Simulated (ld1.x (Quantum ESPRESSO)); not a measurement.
## Am: excitation energies, all-electron against TM

Am (Z = 95), norm-conserving Troullier–Martins (Kleinman–Bylander form), made with ld1.x (Quantum ESPRESSO) 7.5 (PBE, fully relativistic). Core [Xe] 4f14 5d10 5f6, reference 6s2 6p6 6d2 7s1 7p0. Waves: 6p (bound): rc 2.05 bohr; 6d (bound): rc 3.90 bohr; 6s (bound): rc 1.50 bohr. Local part: the s channel. Core correction: none.

Open shells are filled in proportion to 2j + 1 (rel_dist='average').

Occupied shells without a wave of their own: 7s. They enter only through the test configuration that unscreens the potential.

Energies are relative to the spin-unpolarised reference configuration 6s2 6p6 6d2 7s1 7p0; without spin polarisation the order of configurations can differ from experiment. The frozen-core shift is the all-electron ΔE with the core orbitals held at their reference shape minus the fully relaxed ΔE.

```tsv
valence configuration	charge	ΔE all-electron (eV)	error AE − PS (meV)	frozen-core shift (meV)
6s2 6p6 6d1 7s2 7p0	0	-2.397	+75	+5.9
6s2 6p6 6d1 7s1 7p0	+1	4.646	-17	+32
6s2 6p6 6d1 7s0 7p0	+2	17.291	-148	+116
6s2 6p6 6d1 7s0 7p1	+1	8.892	-90	+63
6s2 6p6 6d0 7s2 7p0	+1	2.890	+61	+82
6s2 6p6 6d0 7s2 7p1	0	-1.043	+101	+59
6s2 6p6 6d1 7s1.5 7p0	+0.5	0.463	+34	+14
```

Run time: the calculation behind this took 6.6 s (wall time) on one thread (processor not recorded).
